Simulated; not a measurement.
Cm35+, 61 electrons, occupied as [Kr] 4d10 4f14 5s1 (the NIST ground configuration). Method: Dirac Kohn-Sham, exchange-only PBE, spin-unpolarised, spherical densities, finite nucleus; Fermi nuclear charge, rms radius 5.8153 fm; computed with a radial shooting solver on a logarithmic mesh with Libxc functionals.

Radial electron density D(r) = 4 pi r^2 rho(r):

```
   r/bohr * D(r) (the largest magnitude, 186, reaches the edge; | marks zero)
0.0005213 |   *
0.0005925 |   *
0.0006734 |    *
0.0007654 |     *
0.0008699 |      *
0.0009887 |       *
 0.001124 |         *
 0.001287 |           *
 0.001463 |             *
 0.001663 |               *
  0.00189 |                 *
 0.002148 |                    *
 0.002442 |                      *
 0.002775 |                         *
 0.003154 |                            *
 0.003585 |                               *
 0.004074 |                                   *
  0.00463 |                                     *
 0.005263 |                                        *
 0.006029 |                                          *
 0.006853 |                                           *
 0.007788 |                                            *
 0.008852 |                                            *
  0.01006 |                                           *
  0.01143 |                                          *
    0.013 |                                        *
  0.01477 |                                       *
  0.01679 |                                      *
  0.01908 |                                       *
  0.02169 |                                        *
  0.02465 |                                           *
  0.02801 |                                               *
  0.03209 |                                                   *
  0.03648 |                                                      *
  0.04146 |                                                      *
  0.04712 |                                                    *
  0.05355 |                                                 *
  0.06086 |                                             *
  0.06917 |                                           *
  0.07862 |                                            *
  0.08936 |                                                *
   0.1016 |                                                    *
   0.1154 |                                                     *
   0.1312 |                                                 *
   0.1491 |                                           *
   0.1708 |                                    *
   0.1942 |                                 *
   0.2207 |                                 *
   0.2508 |                                    *
    0.285 |                                     *
    0.324 |                                  *
   0.3682 |                          *
   0.4185 |                  *
   0.4756 |          *
   0.5406 |     *
   0.6144 |  *
   0.6983 |*
      0.8 *
   0.9093 *
    1.033 *
    1.175 *
    1.335 *
    1.517 *
```

D(r) has 4 maxima, at r = 0.00811, 0.0395, 0.112, 0.276 bohr, and minima at 0.0171, 0.0703, 0.200 bohr, inside which lie 2.10, 10.87, 30.54 electrons.

Timing: the calculation behind this needed 0.1 s (wall time) on one thread (processor not recorded).
